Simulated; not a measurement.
Candidate structures and what became of them. [PbH3]+. Multiplicity 1 throughout.

Method: frozen-core CCSD(T)/def2-TZVP with def2 ECPs, restricted.

```json
[
 {"": "A", "start": "pyramidal, angles summing to 284°", "first stationary point": "minimum", "final structure": "same bonds, trigonal planar", "point group": "D3h", "ΔE (kcal/mol)": "0.0"},
 {"": "B", "start": "T-shaped", "first stationary point": "minimum", "final structure": "same bonds, trigonal planar", "point group": "D3h", "ΔE (kcal/mol)": "0.0"},
 {"": "C", "start": "trigonal planar", "first stationary point": "minimum", "final structure": "same bonds, trigonal planar", "point group": "D3h", "ΔE (kcal/mol)": "0.0"}
]
```

ΔE is the electronic energy of the final structure above the lowest one found. Bonds are judged by distance (1.2 times the sum of covalent radii, 1.32 for bridging hydrogen, 1.5 where pieces are held stiffly; atoms across a flat four-ring of two O, N, S or halogen bridges, and doubly bridged s-block atoms, are not joined). An optimiser finds the nearest stationary point, so a lower structure may exist.
Frozen orbitals beyond the core potentials: 4. Spin–orbit coupling is left out, which matters for heavy atoms.
